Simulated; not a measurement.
Basis sets compared for diborane 1,2-di Me (C2H10B2). The state is a singlet with charge 0. Geometry PBE0-D4/def2-SVP. The program on 2 threads of Arm Neoverse V1 on a shared host; times are rough, and most runs start from earlier orbitals.

```xyz
14

B     0.742    0.208    0.859
B     0.598    0.364   -0.918
C    -0.397   -0.385    1.779
C    -0.681   -0.076   -1.732
H     1.787    0.590    1.333
H     0.311    1.200    0.080
H     1.559    0.838   -1.478
H     1.074   -0.609   -0.140
H    -0.014   -1.254    2.339
H    -1.303   -0.699    1.239
H    -0.693    0.359    2.537
H    -0.404   -0.823   -2.494
H    -1.089    0.787   -2.286
H    -1.491   -0.498   -1.119
```

Another isomer (singlet) lies 0.04 eV lower at PBE0-D4/def2-TZVP; other spin states weren't run for this one.

Binding counts from free atoms (B doublet, C triplet, H doublet) in the same basis, without a counterpoise term.

```csv
level,functions,energy (Eh),HOMO (eV),LUMO (eV),binding per atom (eV),wall time
PBE-D4/def2-SVP,106,-131.6189,-7.26,-1.18,3.82,1.6 s
PBE0-D4/def2-SVP,106,-131.6624,-8.70,-0.19,3.81,1.6 s
```

Q: Estimate the rows for PBE-D4/def2-TZVP (with forces), PBE0-D4/def2-TZVP.

A: 
| level | functions | energy (Eh) | HOMO (eV) | LUMO (eV) | binding per atom (eV) | wall time |
| --- | --- | --- | --- | --- | --- | --- |
| PBE-D4/def2-TZVP (with forces) | 184 | -131.7644 | -7.37 | -1.27 | 3.80 | 3.3 s |
| PBE0-D4/def2-TZVP | 184 | -131.8017 | -8.76 | -0.26 | 3.78 | 3.2 s |
